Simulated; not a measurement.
Reactions of `C=C[CH2][GaH2]`.

Isolated molecules relaxed with PBE0-D4/def2-TZVP; ΔE leaves out vibrations. CCSD(T)/CBS is the MP2 limit (def2-TZVPP, def2-QZVPP) plus CCSD(T) − MP2 in def2-TZVPP, frozen cores. This one scheme is used for every species. For Ga, Se outer-core shells are correlated without core-valence functions, which leaves a few kJ/mol of doubt a bond. Scalar relativity is left out up to krypton. One conformer a species, not always the lowest. Close contacts that the SMILES don't draw, and that count in the energies: Ga···S 2.62 Å in `S[CH2][GaH2]`; Ga···O 2.10 Å in `[CH3][Al]([OH])[Se][GaH2]`.

Order these by ΔE at CCSD(T)/CBS, lowest first. (Estimate.)
A. `C=C[CH2][GaH2]` + `CCNCC` → `C=CCN(CC)CC` + `[GaH3]`
B. `C=C[CH2][GaH2]` + `CBO` → `C=COBC` + `[CH3][GaH2]`
C. `C=C[CH2][GaH2]` + `C=CCS` → `S[CH2][GaH2]` + `C=CCC=C`
D. `C=C[CH2][GaH2]` + `[F][GaH2]` → `[F][GaH][GaH2]` + `C=CC`
E. `C=C[CH2][GaH2]` + `C#C` → `C#CC=C` + `[CH3][GaH2]`
F. `C=C[CH2][GaH2]` + `PP` → `P[PH][GaH2]` + `C=CC`
G. `C=C[CH2][GaH2]` + `[CH3][Al]([OH])[SeH]` → `[CH3][Al]([OH])[Se][GaH2]` + `C=CC`

G (-154.5 kJ/mol), F (-53.8 kJ/mol), D (-41.9 kJ/mol), E (-15.0 kJ/mol), C (-2.4 kJ/mol), B (+54.5 kJ/mol), A (+64.7 kJ/mol).

Largest T1 diagnostic: 0.014, for `[F][GaH][GaH2]`.

Wall-clock times of runs on species here: PBE0-D4/def2-TZVP vibrational analysis (17 runs), 6 s to 4 min each. They ran on 2 to 4 threads of various AMD EPYC and Arm Neoverse processors (where recorded), plus one NVIDIA H100 GPU for one of the runs. Some shared hosts and GPUs; development build.
